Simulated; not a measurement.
In(PMe3)H3 (C₃H₁₂InP), relaxed as a singlet with RKS PBE-D4/def2-SVP, starting from the GFN2-xTB geometry. Force threshold 0.02 eV/Å.

In the def2 sets In takes a core potential; there is no spin–orbit coupling.

Start:

```xyz
17

C     0.613   -1.435   -0.969
C    -1.798   -0.359    0.108
C     0.027    1.339   -1.277
In    1.227    0.484    2.265
P    -0.012    0.003   -0.030
H     0.050   -1.571   -1.893
H     0.525   -2.323   -0.344
H     1.666   -1.271   -1.196
H    -1.929   -1.224    0.758
H    -2.294    0.498    0.564
H    -2.232   -0.561   -0.872
H    -0.422    2.233   -0.845
H     1.067    1.556   -1.523
H    -0.515    1.048   -2.176
H     2.736    0.907    1.651
H     1.057   -1.046    2.950
H     0.234    1.722    2.830
```

| step | energy (eV) | largest force component (eV/Å) | SCF passes |
| --- | --- | --- | --- |
| 1 | -17754.6353 | 0.887 | 17 |
| 2 | -17754.7856 | 0.456 | 18 |
| 3 | -17754.7968 | 0.039 | 18 |
| 4 | -17754.7974 | 0.016 | 19 |

Force components are those of the run's own axes.

End:

```tsv
atom	x (Å)	y (Å)	z (Å)
C1	0.6229	-1.4580	-0.9799
C2	-1.8243	-0.3667	0.1135
C3	0.0341	1.3596	-1.2800
In4	1.2455	0.4994	2.2871
P5	-0.0249	-0.0078	-0.0471
H6	0.0661	-1.6220	-1.9255
H7	0.5435	-2.3611	-0.3431
H8	1.6946	-1.2933	-1.2071
H9	-1.9604	-1.2450	0.7748
H10	-2.3244	0.4999	0.5893
H11	-2.2937	-0.5696	-0.8711
H12	-0.4223	2.2669	-0.8375
H13	1.0922	1.5891	-1.5151
H14	-0.5028	1.0945	-2.2141
H15	2.8116	0.9277	1.6204
H16	1.0472	-1.1002	2.9830
H17	0.1950	1.7868	2.8523
```

By distances, no bond broke or formed. The bond that changes most is In4–H15, from 1.68 to 1.76 Å (atoms count from 1).

No frequencies were taken in this run, so the end may be a saddle point.

Run time 7 s (4 threads of Arm Neoverse V1 on a shared host).
